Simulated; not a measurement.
A set of 12 reactions (ligand exchange), with CCSD(T)/CBS values in kJ/mol:

| reaction | ΔE |
| --- | --- |
| `OB(O)BS` + HBr → `OB(O)Br` + `BS` | -89.5 |
| `OC[SiH](O)F` + `N[Si](O)(F)F` → `O[SiH](F)N[Si](O)(F)F` + CH₃OH | -92.4 |
| `OCSP` + `[SeH][SiH2][SeH]` → `P[Se][SiH2][SeH]` + `OCS` | -0.7 |
| `BSCO` + `C[SiH](O)Br` → `BO[SiH](C)Br` + `OCS` | -23.0 |
| `N[SiH2][SiH2][SeH]` + `N[SiH](F)S` → `N[SiH2]S[SiH](N)F` + `[SiH3][SeH]` | -73.7 |
| `OP[SiH2][GaH2]` + `CCO` → `CC[O][GaH2]` + `OP[SiH3]` | -7.9 |
| `[BH2][AlH2]` + `N[SiH2][GeH3]` → `[AlH2][NH][SiH2][GeH3]` + BH₃ | -138.4 |
| `CO[SiH2]N[SiH2]Cl` + `C=CNC` → `C=CN(C)[SiH2]Cl` + `CO[SiH2]N` | -1.5 |
| `C[S][In]([F])[F]` + HCl → `[F][In]([F])[Cl]` + CH₃SH | -12.0 |
| `CNC[SiH2]Cl` + `C[SiH](N)Cl` → `C[SiH](Cl)N[SiH2]Cl` + `CNC` | -81.0 |
| `CSC(O)[SiH3]` + `OBOCF` → `FCOBO[SiH3]` + `CSCO` | -114.0 |
| `Cl[SiH2][SiH2][GeH3]` + `C[NH][GeH2][Cl]` → `C[N]([SiH2]Cl)[GeH2][Cl]` + `[SiH3][GeH3]` | -64.9 |

Calculated with an electronic-structure code (gas phase, PBE0-D4/def2-TZVP geometries, no zero-point term in ΔE). CBS: MP2 limit from def2 TZ/QZ plus the TZ coupled-cluster correction, frozen cores. This one scheme is used for every species. DFT in def2-TZVPP. B3LYP here is the variant with VWN-RPA as its local correlation; programs differ in this. Elements past krypton have def2 core potentials. For Br, Ga, Ge, In, Se outer-core shells are correlated without core-valence functions, which leaves a few kJ/mol of doubt a bond. Scalar relativity is left out up to krypton. Each species was taken in one conformer, which may not be the lowest. Close contacts that the SMILES don't draw, and that count in the energies: Ga···O 2.19 Å in `OP[SiH2][GaH2]`.

Problem. Give the mean, mean absolute and largest difference (level minus CCSD(T)/CBS, kJ/mol) for: PBE-D4, PBE0-D4, B3LYP-D4, ωB97X-V, ωB97M-V, B2PLYP, PBE, r2SCAN, PBE0, B3LYP, SCS-MP2/def2-TZVPP, CCSD(T)/def2-TZVPP, MP2/def2-QZVPP, MP2/CBS(def2). (Estimate.)

Solution. The calculation gave: 
```csv
level,mean,mean absolute,largest
PBE-D4,10.6,10.6,20.6
PBE0-D4,6.6,6.6,15.0
B3LYP-D4,0.2,1.9,-5.4
ωB97X-V,0.9,2.9,-6.8
ωB97M-V,-0.1,2.5,-4.9
B2PLYP,-1.5,2.6,-9.5
PBE,11.2,11.2,24.0
r2SCAN,3.0,3.7,9.1
PBE0,7.2,7.7,17.9
B3LYP,1.2,5.2,-10.6
SCS-MP2/def2-TZVPP,-5.5,5.5,-10.3
CCSD(T)/def2-TZVPP,-0.4,0.8,-2.4
MP2/def2-QZVPP,-4.3,4.8,-11.9
MP2/CBS(def2),-3.7,4.6,-11.2
```

The largest T1 diagnostic in the set is 0.016, for `[F][In]([F])[Cl]` (customary mark 0.02).

CCSD(T)/CBS is a level of theory with its own doubt, and the functionals carry their triple-zeta basis error, so these figures describe this set and don't rank the functionals.

Wall-clock times of runs on species here (2 to 14 atoms): PBE-D4/def2-TZVPP single point (47 runs), 0.25 to 16 s each on 2 to 4 threads, plus one NVIDIA H100 GPU for 5 of the runs; B97M-V/def2-TZVPP single point (36 runs), 0.7 to 33 s each on 2 to 4 threads; MP2/def2-QZVPP single point (39 runs), 3.4 to 74 s each on 2 to 4 threads, plus one NVIDIA H100 GPU for 7 of the runs; PBE0-D4/def2-TZVP vibrational analysis (36 runs), 1.5 s to 7.7 min each on 2 to 4 threads, plus one NVIDIA H100 GPU for 3 of the runs. They ran on various AMD EPYC, Arm Neoverse and Intel Xeon processors (where recorded). Some hosts and some GPUs were shared, so the times are rough. The program was a development build.
